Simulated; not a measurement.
Task: Species: the nobelium ion No62+. Configuration: [Kr] 4d4 (the NIST ground configuration). All-electron calculation, non-relativistic Kohn-Sham, LDA (Slater exchange, Perdew-Wang correlation), spin-unpolarised, spherical densities, point nucleus; relativity is left out, which matters for an element this heavy. Program: a radial shooting solver on a logarithmic mesh with Libxc functionals. Some entries of the table are withheld. Estimate them.

orbital,occ.,eigenvalue (Ry),<r> (bohr)
1s,2,-9407.958,0.01482
2s,2,-1883.037,0.06172
2p,6,-1836.767,0.05198
3s,2,-674.1005,0.1501
3p,6,-651.9248,0.1418
3d,10,(1),0.1222
4s,2,-330.1790,0.2898
4p,6,(2),(3)
4d,4,-301.4144,0.2706

Result: 
(1) 3d eigenvalue (Ry): -611.1648
(2) 4p eigenvalue (Ry): -319.8290
(3) 4p <r> (bohr): 0.2845

The run behind this took 0.06 s (wall time) on one thread (processor not recorded).
